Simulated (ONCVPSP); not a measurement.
## Plane-wave convergence, ONCV potential for Fm

```json
{
 "Element": "Fm",
 "Generator": "ONCVPSP 4.0.1",
 "Type": "optimised norm-conserving Vanderbilt (ONCV)",
 "Functional": "LDA (Perdew-Wang 92)",
 "Relativity": "scalar-relativistic",
 "Frozen core": "[Xe] 4f14 5d10",
 "Valence charge": "22",
 "Reference configuration": "5f12 6s2 6p6 7s1 (charge +1)",
 "Partial waves": "6s+7s: rc 2.25 bohr, ncon 4, nbas 8, qcut 6.2 1/bohr, 2 projectors; 6p: rc 1.90 bohr, ncon 4, nbas 8, qcut 6.1 1/bohr, 2 projectors, debl 2.2 Ha; d scattering state at 0.08 Ha: rc 2.05 bohr, ncon 4, nbas 7, qcut 4.6 1/bohr, 1 projector; 5f: rc 1.10 bohr, ncon 4, nbas 8, qcut 16.5 1/bohr, 2 projectors, debl 0.8 Ha",
 "Local potential": "polynomial inside 1.10 bohr (lpopt 5, dvloc0 4 Ha)",
 "Core correction": "polynomial model core, fcfact 0.55"
}
```

In the d channel the program set the typed energies aside and used 0.050 Ha.

For each optimised wave give the share of its norm inside rc, the residual kinetic energy above qcut (Ha) and the cutoffs (Ha) for errors of 10, 1, 0.1 and 0.01 mHa per electron.

```
         wave  norm inside rc  residual KE  10 mHa  1 mHa  0.1 mHa  0.01 mHa
           6s           0.982      1.3e-07     8.1   11.6     14.2      16.1
           7s           0.123      4.9e-07     6.4   11.3     14.4      16.6
           6p           0.741      5.6e-05    10.3   14.6     17.7      50.4
p projector 2           0.068      7.9e-05     8.5   14.7     18.3      39.1
d projector 1           0.104      4.8e-05     4.0    5.8      7.6      32.6
           5f           0.584      1.2e-07    75.2   92.4    106.5     118.0
f projector 2           0.031      8.9e-09    51.8   73.0     91.1     106.0
```

The occupied waves need 92 Ha and 107 Ha for 1 and 0.1 mHa. Note: ghosts flagged at negative energy: s at -109.7 eV; GHOST(+) flagged for d at 49.6 eV, p at 75.1 eV. A true bound ghost makes a file unfit for plane-wave use.

Time and hardware: the ONCVPSP run behind this took 7.3 s on one thread (processor not recorded).
